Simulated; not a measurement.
`[CH3][Zn][CH2]O` + `C[NH][AlH][F]` → `C[N](C)[AlH][F]` + `O[CH2][ZnH]`  (substitution at a C–Zn bond)

Isolated molecules relaxed with PBE0-D4/def2-TZVP; ΔE leaves out vibrations. CBS: MP2 limit from def2 TZ/QZ plus the TZ coupled-cluster correction, frozen cores. Functionals use def2-TZVPP. B3LYP here is the variant with VWN-RPA as its local correlation; programs differ in this. Scalar relativity is left out up to krypton. Each species was taken in one conformer, which may not be the lowest.

| level | ΔE (kcal/mol) |
| --- | --- |
| ωB97X-V | 12.4 |
| PBE | 13.9 |
| B3LYP | 13.9 |
| SCS-MP2/def2-QZVPP | 14.3 |

(1) What does CCSD(T)/CBS give? (Estimate.)

Largest T1 diagnostic among the species: 0.014.

Results:

(1) The program gave: +14.4 kcal/mol. The listed levels differ from it by -2.0, -0.5, -0.5, -0.1 kcal/mol.

The D4 term adds −1.5 kcal/mol with B3LYP and −0.8 kcal/mol with PBE0; it sums over pairs of atoms, weighted by their polarisabilities, and B3LYP, whose exchange is more repulsive, gets the larger term. In def2-TZVPP, CCSD(T) changes the Hartree–Fock value by +1.8 kcal/mol (the triples alone add +0.1 kcal/mol) and MP2 by +3.3 kcal/mol.

Wall-clock times of runs on species here (7 to 12 atoms): PBE0-D4/def2-TZVPP single point (4 runs), 2.5 to 3 s each; PBE0-D4/def2-TZVP vibrational analysis (3 runs), 85 s to 2.2 min each. They ran on 2 to 4 threads of Arm Neoverse V1 or Arm Neoverse V2 (where recorded). Some hosts were shared, and the program was a development build.
